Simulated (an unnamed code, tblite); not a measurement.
Forces on CoBr(CO)4 (CoC₄BrO₄) at its PBE0-D4/def2-SVP geometry. Charge 0, multiplicity 1.

The xTB rows come from tblite.

GFN1-xTB (tblite), largest force 0.50 eV/Å:

```xyz
10
positions Å, forces eV/Å
Co    0.088    0.019   -0.020   -0.481   -0.102    0.102
Br    2.387    0.508   -0.511   -0.098   -0.021    0.021
C    -1.598   -0.337    0.338   -0.236   -0.050    0.049
O    -2.687   -0.568    0.570    0.398    0.084   -0.084
C     0.630   -1.714    0.066    0.208   -0.193   -0.020
O     1.017   -2.781    0.109   -0.077    0.257   -0.014
C    -0.259    0.767   -1.640    0.094    0.123   -0.232
O    -0.427    1.242   -2.658    0.055   -0.109    0.237
C     0.325    1.093    1.428    0.168    0.167    0.154
O     0.522    1.770    2.318   -0.031   -0.157   -0.214
```

GFN2-xTB (tblite), largest force 0.54 eV/Å:

```
Co -0.517 -0.108 0.108
Br 0.179 0.038 -0.038
C 0.406 0.087 -0.088
O -0.086 -0.019 0.019
C -0.040 -0.339 0.044
O 0.093 0.134 -0.033
C -0.201 0.102 -0.255
O 0.149 -0.019 0.072
C -0.096 0.163 0.287
O 0.112 -0.039 -0.117
```

r2SCAN-D4/def2-TZVP (unnamed code), largest force 0.51 eV/Å:

```
Co -0.228 -0.047 0.048
Br 0.117 0.024 -0.024
C 0.485 0.102 -0.103
O -0.304 -0.064 0.065
C -0.116 0.365 -0.018
O 0.065 -0.247 0.014
C 0.071 -0.160 0.346
O -0.060 0.104 -0.227
C -0.052 -0.228 -0.307
O 0.022 0.150 0.207
```

Wall times with 10 atoms in the input: r2SCAN-D4/def2-TZVP single point in the unnamed code, 13 s on 4 threads, on Arm Neoverse V2. Time covers all that its run computed. The hosts were shared, so the times are rough. The unnamed code was a development build.
